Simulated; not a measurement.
Valence configurations of Bh IV (all share [Rn]). All-electron calculation, Dirac Kohn-Sham, BLYP, spin-unpolarised, spherical densities, point nucleus; open shells fill j = l - 1/2 first. Program: a radial shooting solver on a logarithmic mesh with Libxc functionals. Energies are relative to 5f14 6d4; eigenvalues in eV.

valence,E (eV),e(5f5/2),e(5f7/2),e(6d3/2),e(6d5/2),e(7p1/2)
5f14 6d4,0.000,-65.275,-61.189,-31.431,-,-
5f13 6d4 7s1,33.449,-73.639,-69.420,-34.598,-,-
5f12 6d6,72.927,-77.951,-73.609,-34.951,-32.459,-
5f14 6d2 7p2,17.391,-72.217,-68.113,-36.216,-,-26.388
5f14 6d3.5 7p0.5,3.929,-66.985,-62.895,-32.622,-,-24.489
5f10 6d6 7p2,185.61,-97.323,-92.712,-43.058,-39.904,-28.442
5f13.5 6d4.5,16.490,-68.431,-64.281,-32.330,-30.150,-
5f13 6d4 7p1,41.042,-74.663,-70.443,-35.417,-,-25.654
5f13 6d5,34.134,-71.596,-67.382,-33.215,-30.932,-
5f13.5 6d4 7s0.5,15.911,-69.421,-65.269,-32.999,-,-

NIST lists [Rn] 5f14 6d4 as the ground configuration; this level of theory agrees among the configurations tried. The energies are those of spherical spin-averaged densities, not of single terms.

Time and hardware: 10 timed runs behind this took 0.24 to 0.26 s of wall time each (median 0.25 s), on one thread (processor not recorded).
